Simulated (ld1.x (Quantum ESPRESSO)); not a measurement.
How hard is this Th (Z = 90) TM potential?

Th, norm-conserving Troullier–Martins (Kleinman–Bylander form), made with ld1.x (Quantum ESPRESSO) 7.5 (PBE, scalar-relativistic). Core [Rn], reference 5f0 6d2 7s1 7p0 (charge +1). Waves: 7s (bound): rc 3.40 bohr; 7p (bound, empty): rc 3.35 bohr; 6d (bound): rc 2.58 bohr; 5f (bound, empty): rc 1.35 bohr. Local part: all-electron potential smoothed inside 2.65 bohr (lloc = -2). Core correction: Bessel-smoothed model core inside 0.85 bohr.

The pseudo-atom Hamiltonian at the reference potential is diagonalised in spherical Bessel functions j_l(qr) that vanish at 20 bohr, with q² up to the cutoff. All-electron valence levels (Ry): 7s -0.6950, 7p -0.4033, 6d -0.6359, 5f -0.7191.

Q: How do the lowest levels (Ry) of each channel move with the cutoff, and are there ghosts?

A:

| cutoff (Ry) | s #1 | s #2 | s #3 | p #1 | p #2 | d #1 | d #2 | f #1 | f #2 | Σ f·Δε (mRy) |
| --- | --- | --- | --- | --- | --- | --- | --- | --- | --- | --- |
| 8 | -1.1807 | -0.6946 | -0.2099 | -0.3964 | -0.1676 | -0.6333 | -0.1560 | -0.0979 | -0.0066 | 5.5 |
| 10 | -1.1904 | -0.6949 | -0.2099 | -0.3991 | -0.2700 | -0.6349 | -0.1565 | -0.0988 | -0.0078 | 2.1 |
| 12 | -1.1907 | -0.6949 | -0.2100 | -0.4012 | -0.2957 | -0.6349 | -0.1565 | -0.0996 | -0.0089 | 2.0 |
| 15 | -1.1914 | -0.6950 | -0.2100 | -0.4020 | -0.3004 | -0.6352 | -0.1565 | -0.1008 | -0.0106 | 1.4 |
| 18 | -1.1924 | -0.6950 | -0.2100 | -0.4023 | -0.3011 | -0.6357 | -0.1565 | -0.1020 | -0.0122 | 0.4 |
| 21 | -1.1925 | -0.6950 | -0.2100 | -0.4027 | -0.3022 | -0.6358 | -0.1566 | -0.1038 | -0.0145 | 0.1 |
| 25 | -1.1925 | -0.6950 | -0.2100 | -0.4032 | -0.3037 | -0.6359 | -0.1566 | -0.1089 | -0.0206 | 0.0 |
| 400 | -1.1925 | -0.6950 | -0.2100 | -0.4033 | -0.3042 | -0.6359 | -0.1566 | -0.7191 | -0.0840 | 0.0 |

Result: ghost states, extra bound levels that the all-electron valence spectrum of the same l lacks: s at -16.2 eV, p at -4.1 eV (a true bound ghost makes a file unfit for plane-wave use); 10 mRy is reached at 8 Ry and 1 mRy at 18 Ry.

The cutoffs count occupied waves only; the empty 5f level needs 100 Ry at the loose tolerance. 2 of 7 tests not solved or not reliable.

Run time: the calculation behind this took 4.4 s of wall time on one thread (processor not recorded).
